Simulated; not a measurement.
Ta2+, 71 electrons, occupied as [Xe] 4f14 5d(up 2.25, down 0.75) (fractional occupations, a model configuration).

Calculated with a radial shooting solver on a logarithmic mesh with Libxc functionals: non-relativistic Kohn-Sham, PBE, spin-polarised, spherical densities, point nucleus; relativity is left out, which matters for an element this heavy.

Energy parts (eV):
part                      energy
total                 -402802.90
kinetic                402697.17
electron-nucleus      -958186.51
Hartree                160836.24
exchange-correlation    -8149.80

Orbitals (lengths in bohr, moments of r in powers of bohr; r(max) is where P^2 peaks; r(90%) holds 90 % of the orbital's charge):
| orbital | occ. | eigenvalue (eV) | r(max) | <r^2> | r(90%) |
|---|---|---|---|---|---|
| 1s up | 1 | -61978.05 | 0.01377 | 0.0005756 | 0.0369 |
| 1s down | 1 | -61978.05 | 0.01377 | 0.0005756 | 0.0369 |
| 2s up | 1 | -10166.08 | 0.07505 | 0.009023 | 0.134 |
| 2s down | 1 | -10166.01 | 0.07505 | 0.009023 | 0.134 |
| 2p up | 3 | -9738.630 | 0.05828 | 0.006675 | 0.120 |
| 2p down | 3 | -9738.579 | 0.05828 | 0.006675 | 0.120 |
| 3s up | 1 | -2319.953 | 0.2064 | 0.05673 | 0.325 |
| 3s down | 1 | -2319.938 | 0.2064 | 0.05673 | 0.325 |
| 3p up | 3 | -2122.588 | 0.1946 | 0.05252 | 0.317 |
| 3p down | 3 | -2122.571 | 0.1946 | 0.05252 | 0.317 |
| 3d up | 5 | -1754.748 | 0.1537 | 0.04094 | 0.290 |
| 3d down | 5 | -1754.709 | 0.1537 | 0.04094 | 0.290 |
| 4s up | 1 | -470.6691 | 0.4653 | 0.2805 | 0.715 |
| 4s down | 1 | -470.6261 | 0.4653 | 0.2805 | 0.715 |
| 4p up | 3 | -388.7552 | 0.4665 | 0.2917 | 0.736 |
| 4p down | 3 | -388.7095 | 0.4665 | 0.2916 | 0.735 |
| 4d up | 5 | -239.8422 | 0.4639 | 0.3198 | 0.787 |
| 4d down | 5 | -239.7841 | 0.4639 | 0.3196 | 0.787 |
| 4f up | 7 | -47.1711 | 0.4344 | 0.4824 | 1.03 |
| 4f down | 7 | -47.0373 | 0.4343 | 0.4783 | 1.02 |
| 5s up | 1 | -75.4596 | 1.081 | 1.635 | 1.74 |
| 5s down | 1 | -74.7009 | 1.079 | 1.624 | 1.73 |
| 5p up | 3 | -52.4408 | 1.170 | 2.038 | 1.96 |
| 5p down | 3 | -51.5468 | 1.166 | 2.023 | 1.95 |
| 5d up | 2.25 | -19.3992 | 1.529 | 4.405 | 3.00 |
| 5d down | 0.75 | -18.3367 | 1.521 | 4.485 | 3.04 |

The highest occupied level is 5d down at -18.337 eV. Virial ratio -V/T = 2.00026. The electron density at the nucleus is 2.783e+05 e/bohr^3. The density falls to 0.001 e/bohr^3 at r = 3.71 bohr. Spin moment in Bohr magnetons: 1.5.

Time and hardware: the calculation behind this needed 0.26 s of wall time on one thread (processor not recorded).
